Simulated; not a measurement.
Pa LXII, 30 electrons, occupied as [Ar] 3d10 4s2. All-electron calculation, scalar-relativistic Kohn-Sham, PBE, spin-polarised, spherical densities, point nucleus. Program: a radial shooting solver on a logarithmic mesh with Libxc functionals.

Radial electron density D(r) = 4 pi r^2 rho(r):

| r (bohr) | D(r) (e/bohr) |
|---|---|
| 0.0008839 | 17.95 |
| 0.0009966 | 21.02 |
| 0.001124 | 24.56 |
| 0.001257 | 28.32 |
| 0.001417 | 32.88 |
| 0.001598 | 38.02 |
| 0.001802 | 43.79 |
| 0.002031 | 50.18 |
| 0.002272 | 56.71 |
| 0.002562 | 64.27 |
| 0.002888 | 72.34 |
| 0.003256 | 80.80 |
| 0.003642 | 88.89 |
| 0.004107 | 97.55 |
| 0.00463 | 105.9 |
| 0.005221 | 113.6 |
| 0.005886 | 120.3 |
| 0.006584 | 125.3 |
| 0.007423 | 129.0 |
| 0.00837 | 130.6 |
| 0.009437 | 130.2 |
| 0.01056 | 128.0 |
| 0.0119 | 124.2 |
| 0.01342 | 119.6 |
| 0.01513 | 115.4 |
| 0.01706 | 112.8 |
| 0.01908 | 113.1 |
| 0.02151 | 117.1 |
| 0.02426 | 125.3 |
| 0.02735 | 137.0 |
| 0.03059 | 149.6 |
| 0.03449 | 162.3 |
| 0.03889 | 171.1 |
| 0.04384 | 173.4 |
| 0.04943 | 168.1 |
| 0.05529 | 157.5 |
| 0.06234 | 143.5 |
| 0.07029 | 131.9 |
| 0.07925 | 127.0 |
| 0.08864 | 130.2 |
| 0.09995 | 139.3 |
| 0.1127 | 148.1 |
| 0.1271 | 149.1 |
| 0.1433 | 137.8 |
| 0.1602 | 116.6 |
| 0.1807 | 87.82 |
| 0.2037 | 60.14 |
| 0.2297 | 38.86 |
| 0.2569 | 25.79 |
| 0.2896 | 17.08 |
| 0.3266 | 11.18 |
| 0.3682 | 6.664 |
| 0.4151 | 3.355 |
| 0.4643 | 1.450 |
| 0.5236 | 0.4605 |
| 0.5903 | 0.1094 |
| 0.6656 | 0.01881 |
| 0.7444 | 0.002631 |
| 0.8394 | 0.0002176 |

D(r) has 3 maxima, at r = 0.00864, 0.0428, 0.121 bohr, and minima at 0.0179, 0.0799 bohr, inside which lie 1.87, 10.98 electrons.

Run time: the calculation behind this took 0.21 s of wall time on one thread (processor not recorded).
